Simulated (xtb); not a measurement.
Someone meant to run xtb with GFN2-xTB with ALPB(water) on I$_{4}$Sn, singlet, geometry from GFN2-xTB (such geometries of metal compounds can be far from the true shape).

Input for xtb:
```
$ xtb mol.xyz --gfn 2 --chrg 0 --uhf 0 --alpb water --json

# file mol.xyz
5
I    -1.65170208   -0.64443435   -2.09048008
Sn    0.00000000   -0.00000000   -0.00000000
I     0.58452688    2.67655551   -0.08888920
I     2.31947770   -1.44851091   -0.18804700
I    -1.25230250   -0.58361025    2.36741629
```

It wrote (shortened):

```
########################################################################
[ERROR] Program stopped due to fatal error
-2- reading geometry input 'mol.xyz' failed
-1- Error: Atom number missmatch in xyz file
 --> mol.xyz:1:1
  |
1 | 5
  | ^ found 4 atoms in input
  |
########################################################################
```

What went wrong, and how is it mended?

The XYZ file lacks its comment line. The program stops before any SCF cycle: `-1- Error: Atom number missmatch in xyz file`. Mend: add the second line.
```diff
 5
+
```
The mended run converges to -17.58116 Eh.
